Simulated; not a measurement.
`C[O][SnH]([OH])[Br]` + `C[O][GaH][OH]` → `C[O][GaH][O]C` + `[OH][SnH]([OH])[Br]`  (substitution at a C–O bond)

Gas-phase electronic energies from the program, PBE0-D4/def2-TZVP geometries. CCSD(T)/CBS adds triple-zeta CCSD(T) − MP2 to the extrapolated MP2 energy (def2 sets, frozen cores). Functionals use def2-TZVPP. Elements past krypton have def2 core potentials. For Br, Ga, Sn outer-core shells are correlated without core-valence functions, which leaves a few kJ/mol of doubt a bond. Scalar relativity is left out up to krypton. Each species was taken in one conformer, which may not be the lowest.

`C[O][SnH]([OH])[Br]`:

```xyz
10

C     1.193    0.732    1.052
O     0.844    0.246   -0.225
Sn   -0.997   -0.127   -0.734
O    -0.839   -1.375   -2.211
Br   -2.044   -1.221    1.223
H     0.876    1.772    1.198
H     0.769    0.125    1.860
H     2.282    0.696    1.134
H    -1.902    1.209   -1.248
H    -0.182   -2.058   -2.050
```

`C[O][GaH][OH]`:

Cartesian coordinates in Å:
```
C -0.634 0.362 -1.335
O 0.382 -0.517 -0.912
Ga 0.872 -0.680 0.781
O -0.061 0.382 1.873
H -0.223 1.083 -2.050
H -1.091 0.919 -0.510
H -1.422 -0.205 -1.843
H 1.995 -1.657 1.200
H 0.182 0.314 2.798
```

`C[O][GaH][O]C`:

```xyz
12

C    -1.690    0.241   -1.693
O    -0.795    1.268   -1.333
Ga    0.442    1.072   -0.083
O     0.435   -0.546    0.661
C     1.322   -0.943    1.673
H    -1.576    0.011   -2.758
H    -1.535   -0.683   -1.124
H    -2.720    0.576   -1.528
H     1.420    2.205    0.307
H     2.025   -0.153    1.972
H     0.761   -1.243    2.565
H     1.911   -1.804    1.340
```

`[OH][SnH]([OH])[Br]`:

Z-matrix (Å, degrees):
```
Sn
O 1 1.942
Br 1 2.474 2 109.9
O 1 1.949 2 107.2 3 -113.8
H 1 1.690 2 107.7 3 123.3
H 2 0.961 1 113.2 3 69.5
H 4 0.961 1 112.4 2 120.2
```

```tsv
level	ΔE (kJ/mol)
PBE-D4	0.6
ωB97M-V	1.1
B2PLYP	0.7
r2SCAN	0.5
HF/def2-TZVPP	-1.2
HF/def2-QZVPP	-0.8
SCS-MP2/def2-QZVPP	3.2
HF/CBS(def2)	-0.8
```

(1) What does CCSD(T)/CBS give? (Best estimate.)

Largest T1 diagnostic among the species: 0.015.

Answers

(1) The program gave: +3.8 kJ/mol. The listed levels differ from it by -3.2, -2.7, -3.1, -3.3, -5.0, -4.6, -0.6, -4.6 kJ/mol.

In def2-TZVPP, CCSD(T) changes the Hartree–Fock value by +3.3 kJ/mol (the triples alone add +0.5 kJ/mol) and MP2 changes it by +4.2 kJ/mol.

CCSD(T)/CBS has its own doubt, a few kJ/mol and more with outer-core shells, so smaller differences from it don't rank the levels.

Wall times of runs on species here (7 to 12 atoms): PBE-D4/def2-TZVPP single point (4 runs), 2.4 to 5 s each on 2 to 4 threads; MP2/def2-QZVPP single point (3 runs), 6.5 to 30 s each on 2 to 4 threads, plus one NVIDIA H100 GPU for 2 of the runs; CCSD(T)/def2-TZVPP single point (4 runs), 5.5 s to 5.8 min each on 2 to 4 threads, plus one NVIDIA H100 GPU for 3 of the runs; wB97M-V/def2-TZVPP single point (4 runs), 11 to 23 s each on 2 to 4 threads; CCSD(T)/def2-QZVPP single point, 30 s on one NVIDIA H100 GPU, with 2 threads; PBE0-D4/def2-TZVP vibrational analysis (3 runs), 82 s to 3.3 min each on 2 to 4 threads, plus one NVIDIA H100 GPU for 2 of the runs. They ran on AMD EPYC 7R13 or Arm Neoverse V2. The hosts and some GPUs were shared with other jobs. The program was a development build.
